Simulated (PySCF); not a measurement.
PySCF input:

```python
from pyscf import gto, scf, dft

mol = gto.M(
    atom='''
    Sr   -0.33406487   -0.84412677   -0.58536016
    Cl    1.34919293    1.19623489   -0.26723016
    Cl   -0.60245968    0.69063672    1.57568229
    ''',
    basis='def2-tzvpd',
    ecp='def2-tzvp',
    charge=1,
    spin=1,
    verbose=4,
)

mf = dft.UKS(mol, xc='tpssh').density_fit(auxbasis='def2-universal-jkfit')
mf.grids.level = 3
mf.conv_tol = 1e-9
mf.max_cycle = 100
mf.max_memory = 1500
mf.kernel()
if not mf.converged:
    mf = mf.newton()
    mf.kernel(mf.make_rdm1())
for _ in range(2):
    mo, _, stable, _ = mf.stability(return_status=True)
    if stable:
        break
    mf.kernel(mf.make_rdm1(mo, mf.mo_occ))
mf.analyze()
```

Problem. Predict the final energy.

Solution. -951.01455 Eh (TPSSh/def2-TZVPD).
